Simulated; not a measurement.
Lr I, configuration [Rn] 5f14 7s1 7p2 (not the ground configuration). Calculated with a radial shooting solver on a logarithmic mesh with Libxc functionals: Dirac Kohn-Sham, PBEsol, spin-unpolarised, spherical densities, finite nucleus; open shells fill j = l - 1/2 first; Fermi nuclear charge, rms radius 5.95 fm (estimated from 0.836 A^(1/3) + 0.57 fm).

Unscreened Slater integrals over Kohn-Sham orbitals (cm^-1). Large and small components are both included. Empty in this configuration: 7p3/2.

| integral | value |
|---|---|
| F0(7p1/2,7p1/2) | 46153 |
| F0(7p1/2,7s1/2) | 51451 |
| G1(7p1/2,7s1/2) | 32364 |
| F0(7p1/2,5f7/2) | 59966 |
| G4(7p1/2,5f7/2) | 1825.4 |
| F0(7p1/2,5f5/2) | 60065 |
| G2(7p1/2,5f5/2) | 1947.0 |
| F0(7p1/2,7p3/2) | 40999 |
| G2(7p1/2,7p3/2) | 20144 |
| F0(7s1/2,7s1/2) | 59790 |
| F0(7s1/2,5f7/2) | 76400 |
| G3(7s1/2,5f7/2) | 3695.2 |
| F0(7s1/2,5f5/2) | 76590 |
| G3(7s1/2,5f5/2) | 3437.5 |
| F0(7s1/2,7p3/2) | 44231 |
| G1(7s1/2,7p3/2) | 19876 |
| F0(5f7/2,5f7/2) | 198650 |
| F2(5f7/2,5f7/2) | 97916 |
| F4(5f7/2,5f7/2) | 63873 |
| F6(5f7/2,5f7/2) | 46904 |
| F0(5f7/2,5f5/2) | 201930 |
| F2(5f7/2,5f5/2) | 99655 |
| F4(5f7/2,5f5/2) | 65066 |
| G2(5f7/2,5f5/2) | 99454 |
| G4(5f7/2,5f5/2) | 64960 |
| G6(5f7/2,5f5/2) | 47732 |
| F0(5f7/2,7p3/2) | 49179 |
| F2(5f7/2,7p3/2) | 5583.4 |
| G2(5f7/2,7p3/2) | 1358.7 |
| G4(5f7/2,7p3/2) | 1190.5 |
| F0(5f5/2,5f5/2) | 205370 |
| F2(5f5/2,5f5/2) | 101580 |
| F4(5f5/2,5f5/2) | 66412 |
| F0(5f5/2,7p3/2) | 49243 |
| F2(5f5/2,7p3/2) | 5360.0 |
| G2(5f5/2,7p3/2) | 1296.0 |
| G4(5f5/2,7p3/2) | 1135.3 |
| F0(7p3/2,7p3/2) | 37499 |
| F2(7p3/2,7p3/2) | 20158 |

The calculation behind this took 0.24 s of wall time on one thread (processor not recorded).
